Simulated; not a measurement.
Pulling on the Te1–F2 bond in FHOTe (SMILES O[Te]F) (multiplicity 1 held, fragments rigid). Energies count from the point at 1.925 Å.
Geometry at that point (charge 0, multiplicity 1):
```json
[
 {"atom": "Te", "x (Å)": "0.1195", "y (Å)": "0.0429", "z (Å)": "0.3093"},
 {"atom": "F", "x (Å)": "-1.0755", "y (Å)": "1.1330", "z (Å)": "-0.7345"},
 {"atom": "O", "x (Å)": "0.3087", "y (Å)": "-1.4058", "z (Å)": "-0.9812"},
 {"atom": "H", "x (Å)": "0.9930", "y (Å)": "-1.1827", "z (Å)": "-1.6249"}
]
```

```
level                                   energy at R = 6.160 Å (kcal/mol)
--------------------------------------  --------------------------------
R-HF/def2-SVP                                                     181.20
U-HF/def2-SVP                                                      38.92
R-MP2/def2-SVP                                                     56.11
U-MP2/def2-SVP                                                     81.46
R-SCS-MP2/def2-SVP                                                 36.00
U-SCS-MP2/def2-SVP                                                 78.52
U-CCSD/def2-SVP                                                    72.86
R-CCSD(T)/def2-SVP                                                -27.59
U-CCSD(T)/def2-SVP                                                 74.86
CASSCF(6,4)/def2-SVP                                               58.57
SC-NEVPT2 on CASSCF(6,4)/def2-SVP                                  79.81
FIC-NEVPT4(SD) on CASSCF(6,4)/def2-SVP                             73.67
FIC-MRCISD on CASSCF(6,4)/def2-SVP                                 71.81
FIC-MRCISD+Q on CASSCF(6,4)/def2-SVP                               73.72
```

The rows run from -27.59 (R-CCSD(T)/def2-SVP) to 181.20 kcal/mol (R-HF/def2-SVP). The negative R-CCSD(T) value is a failure of the method, not the bond's true energy: on a closed-shell reference the perturbative triples break down at long bonds, and the curve turns over. In def2-SVP the value moves U-HF 38.92, U-MP2 81.46, U-CCSD 72.86, U-CCSD(T) 74.86, a shift of 35.94 from U-HF to U-CCSD(T).

R- and RO- levels are restricted; in cc, def2 and unpolarised 6-31G sets they are followed outwards from rest. U- levels take the lowest unrestricted solution at each point, which mixes spins at long bonds. Active spaces are followed from a long bond inwards. Levels need not reach the same state.

Frozen-core correlation. Filled d and f shells under p-block atoms count as core.

Doubts at one or more of the structures used: a restricted determinant that unrestricted orbitals would lower (R-HF/def2-SVP, R-MP2/def2-SVP, R-SCS-MP2/def2-SVP, R-CCSD(T)/def2-SVP); a spin-contaminated determinant (U-HF/def2-SVP, U-MP2/def2-SVP, U-SCS-MP2/def2-SVP, U-CCSD/def2-SVP, U-CCSD(T)/def2-SVP); other coupled-cluster roots lie near (R-CCSD(T)/def2-SVP); T1 above 0.05 (R-CCSD(T)/def2-SVP); active orbitals that take no part (CASSCF(6,4)/def2-SVP, SC-NEVPT2 on CASSCF(6,4)/def2-SVP, FIC-NEVPT4(SD) on CASSCF(6,4)/def2-SVP, FIC-MRCISD on CASSCF(6,4)/def2-SVP, FIC-MRCISD+Q on CASSCF(6,4)/def2-SVP).

The values were computed with an electronic-structure code. Each number belongs to the level named beside it. In def2 rows elements past Kr take small-core potentials, without spin–orbit coupling.
